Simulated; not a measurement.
C4H16N2O3Si2Ti⁺, that is (NMe2)2Ti(OSiH2)2O with one electron fewer. Charge 1, multiplicity 2. Geometry PBE-D4/def2-SVP, that of the neutral singlet; atoms count from 1.

```
atom   x (Å)   y (Å)   z (Å)
 Ti1   0.085   0.013   0.125
  N2  -0.304   0.212  -1.724
  C3  -1.465  -0.221  -2.469
  C4   0.686   0.901  -2.529
  N5  -1.367  -0.917   0.900
  C6  -2.508  -0.233   1.475
  C7  -1.385  -2.360   1.033
  O8   1.706  -0.838   0.344
 Si9   3.161  -0.341   1.012
 O10   2.985   1.220   1.608
Si11   1.741   2.350   1.599
 O12   0.387   1.666   0.886
 H13  -1.999   0.639  -2.945
 H14  -2.181  -0.740  -1.802
 H15  -1.192  -0.924  -3.295
 H16   0.272   1.824  -3.003
 H17   1.556   1.212  -1.911
 H18   1.081   0.253  -3.350
 H19  -2.399   0.866   1.367
 H20  -2.621  -0.455   2.564
 H21  -3.463  -0.531   0.976
 H22  -1.443  -2.680   2.102
 H23  -2.259  -2.813   0.505
 H24  -0.462  -2.803   0.602
 H25   4.231  -0.331  -0.042
 H26   3.536  -1.248   2.146
 H27   2.188   3.545   0.809
 H28   1.432   2.732   3.017
```

Single mean-field runs in def2-TZVP are fitted with def2-universal-jkfit.

(1) Estimate the Mulliken populations from the PBE0/def2-TZVP orbitals of the program.

(2) Where does the spin sit?

(3) And the Mayer bond orders between heavy atoms (over 0.3)?

Answers

(1) 
| atom | charge (e) | spin (α − β) | d electrons |
| --- | --- | --- | --- |
| Ti1 | 1.27 | -0.04 | 2.16 |
| N2 | -0.16 | 0.82 | – |
| C3 | -0.33 | -0.05 | – |
| C4 | -0.31 | -0.04 | – |
| N5 | -0.37 | 0.00 | – |
| C6 | -0.30 | 0.00 | – |
| C7 | -0.30 | 0.00 | – |
| O8 | -0.60 | 0.04 | – |
| Si9 | 0.45 | 0.00 | – |
| O10 | -0.39 | 0.00 | – |
| Si11 | 0.45 | 0.00 | – |
| O12 | -0.60 | 0.04 | – |
| H13 | 0.21 | 0.06 | – |
| H14 | 0.19 | 0.00 | – |
| H15 | 0.21 | 0.06 | – |
| H16 | 0.21 | 0.05 | – |
| H17 | 0.18 | 0.00 | – |
| H18 | 0.21 | 0.05 | – |
| H19 | 0.16 | 0.00 | – |
| H20 | 0.17 | 0.00 | – |
| H21 | 0.16 | 0.00 | – |
| H22 | 0.17 | 0.00 | – |
| H23 | 0.16 | 0.00 | – |
| H24 | 0.16 | 0.00 | – |
| H25 | 0.00 | 0.00 | – |
| H26 | 0.01 | 0.00 | – |
| H27 | 0.00 | 0.00 | – |
| H28 | 0.01 | 0.00 | – |
Mulliken values depend strongly on the basis.

(2) Summed by element: Ti -0.04, N 0.82, C -0.09, O 0.08, Si 0.00, H 0.24, of 1 unpaired in all. Largest on single atoms: N2 0.82, H15 0.06, H13 0.06.

(3) Ti1–N2 0.62 (1.90 Å); Ti1–N5 1.28 (1.89 Å); Ti1–O8 1.00 (1.84 Å); Ti1–O12 1.00 (1.84 Å); N2–C3 1.00 (1.45 Å); N2–C4 0.95 (1.45 Å); N5–C6 0.92 (1.45 Å); N5–C7 0.92 (1.45 Å); O8–Si9 1.06 (1.68 Å); Si9–O10 1.16 (1.68 Å); O10–Si11 1.16 (1.68 Å); Si11–O12 1.06 (1.68 Å).
